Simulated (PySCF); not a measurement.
Predicted microwave data (PBE0-D3(BJ)/def2-SVP geometry optimisation, gas phase in PySCF) for one isomer of C4H5B:

- Rotational constants: A = 10233, B = 3976, C = 2864 MHz
- Dipole components: |μa| = 0.18 D, |μb| = 1.16 D, |μc| = 0.00 D
- Inertial defect: 0.00 u·Å²
- κ: -0.70

Question: Which candidate fits, each taken in the one conformer that was computed?
A. `B1C=CC=C1`
B. `B/C=C\C#C`
C. `BC(=C)C#C`
D. `[CH:1]#[C:2][BH:3][CH:4]=[CH2:5]` with C2–B3–C4–C5 -1°
E. `BC#CC=C`

Answer: C. It is BC(=C)C#C, an asymmetric top, point group Cs. The candidates at the same level (rigid rotor, commonest isotopes):

| SMILES | A (MHz) | B (MHz) | C (MHz) | μa (D) | μb (D) | μc (D) | Δ (u·Å²) | point group | rotor |
| --- | --- | --- | --- | --- | --- | --- | --- | --- | --- |
| C#CBC=C | 12794 | 3196 | 2557 | 0.33 | 1.30 | 0.00 | 0.00 | Cs | asymmetric top |
| B1C=CC=C1 | 9171 | 7654 | 4172 | 0.00 | 1.01 | 0.00 | 0.00 | C2v | asymmetric top |
| B/C=C\C#C | 12756 | 3397 | 2683 | 0.99 | 0.99 | 0.00 | 0.00 | Cs | asymmetric top |
| BC(=C)C#C | 10233 | 3976 | 2864 | 0.18 | 1.16 | 0.00 | 0.00 | Cs | asymmetric top |
| BC#CC=C | 35872 | 2238 | 2106 | 2.36 | 0.01 | 0.01 | -0.01 | near Cs | near-prolate asymmetric top |

`BC#CC=C` has A 251 % too high; `B1C=CC=C1` has B 92 % too high; `B/C=C\C#C` has A 25 % too high; `C#CBC=C` has A 25 % too high. In the right answer the mirror of this Cs structure is the ab plane, so μc vanishes by symmetry. No structure here is proved a minimum.

Run times: 5 timed runs behind this (PBE0-D3(BJ)/def2-SVP geometry optimisation; inputs of 10 atoms) took 7.9 to 36 s of wall time each (median 18 s), on one thread of Intel Xeon 6975P-C (where recorded). Some hosts were shared with other jobs.
